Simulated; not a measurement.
Values are calculated unless marked as measured or tabulated.
Question: Pa85+, configuration [He] 2s2 2p2 (the NIST ground configuration). Level of theory: Dirac Kohn-Sham, XLYP, spin-unpolarised, spherical densities, point nucleus; open shells are shared between the two j in proportion to 2j + 1 (a radial shooting solver on a logarithmic mesh with Libxc functionals). Some entries of the table are withheld. Estimate them.

| orbital | occ. | eigenvalue (eV) | <1/r> (bohr^-1) | <r> (bohr) |
|---|---|---|---|---|
| 1s1/2 | 2 | (1) | 120.9 | 0.01382 |
| 2s1/2 | 2 | (2) | 31.48 | 0.05575 |
| 2p1/2 | 0.666667 | -30189.62 | (3) | (4) |
| 2p3/2 | 1.33333 | -26262.35 | (5) | (6) |

Answer: 
(1) 1s1/2 eigenvalue (eV): -123793.2
(2) 2s1/2 eigenvalue (eV): -30613.84
(3) 2p1/2 <1/r> (bohr^-1): 31.28
(4) 2p1/2 <r> (bohr): 0.04495
(5) 2p3/2 <1/r> (bohr^-1): 23.31
(6) 2p3/2 <r> (bohr): 0.05439

The run behind this needed 0.06 s (wall time) on one thread (processor not recorded).
